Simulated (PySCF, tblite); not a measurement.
Isomers of C4H8ClFSi2. Level: GFN2-xTB in tblite, geometry and Hessian alike; calculated harmonic values, unscaled, isolated species. Errors from tens to a few hundred cm⁻¹ against measured bands are possible. Modes of hydrogen on silicon can be 10 to 20 % off. One conformer each.

Electronic energies: PBE0/pcSseg-1 single points on the GFN2-xTB geometries (PySCF, gas phase).

```json
{"SMILES": "C#C[SiH2][C@@H](F)[SiH2]CCl", "electronic energy, lowest = 0 (kcal/mol)": "94.4"}
{"SMILES": "C=C(F)[C@@H]1[SiH2]C[Si@H]1Cl", "electronic energy, lowest = 0 (kcal/mol)": "21.0"}
{"SMILES": "CC[Si@@H](Cl)C#C[SiH2]F", "electronic energy, lowest = 0 (kcal/mol)": "0.0"}
{"SMILES": "FCC[SiH2]C#C[SiH2]Cl", "electronic energy, lowest = 0 (kcal/mol)": "45.0"}
{"SMILES": "C=C(F)[C@@H]1[SiH2]C[Si@@H]1Cl", "electronic energy, lowest = 0 (kcal/mol)": "22.6"}
```

**Question.** How do GFN2-xTB zero-point energies change the relative energies?

**Answer.** 
| SMILES | ZPE (kcal/mol) | of it from modes above 1550 cm⁻¹ | electronic (kcal/mol) | with ZPE, lowest = 0 (kcal/mol) | lowest mode (cm⁻¹) | rings |
| --- | --- | --- | --- | --- | --- | --- |
| CC[Si@@H](Cl)C#C[SiH2]F | 65.1 | 34.6 | 0.0 | 0.0 | 9 | 0 |
| C=C(F)[C@@H]1[SiH2]C[Si@H]1Cl | 65.0 | 34.2 | 21.0 | 20.9 | 31 | 1 |
| C=C(F)[C@@H]1[SiH2]C[Si@@H]1Cl | 65.0 | 34.1 | 22.6 | 22.5 | 23 | 1 |
| FCC[SiH2]C#C[SiH2]Cl | 63.2 | 33.1 | 45.0 | 43.1 | 7 | 0 |
| C#C[SiH2][C@@H](F)[SiH2]CCl | 61.2 | 33.6 | 94.4 | 90.5 | 29 | 0 |

The zero-point energies span 3.9 kcal/mol, from `C#C[SiH2][C@@H](F)[SiH2]CCl` to `CC[Si@@H](Cl)C#C[SiH2]F`. The order is unchanged.

**Question.** And how do the electronic energies of GFN2-xTB itself compare?

**Answer.** `CC[Si@@H](Cl)C#C[SiH2]F` 0.0; `C=C(F)[C@@H]1[SiH2]C[Si@H]1Cl` 32.8; `C=C(F)[C@@H]1[SiH2]C[Si@@H]1Cl` 34.1; `FCC[SiH2]C#C[SiH2]Cl` 40.4; `C#C[SiH2][C@@H](F)[SiH2]CCl` 89.2 kcal/mol, lowest = 0. Against the energies above, taken from the same isomer `CC[Si@@H](Cl)C#C[SiH2]F`, the largest difference is 11.8 kcal/mol.

Wall times with 16 atoms in the input: PBE0/pcSseg-1 NMR shielding in PySCF (5 runs), 33 to 80 s each. They ran on one thread of Arm Neoverse N1 or Arm Neoverse V2. Each time covers all that its run computed. The hosts were shared with other jobs, which can slow a run.
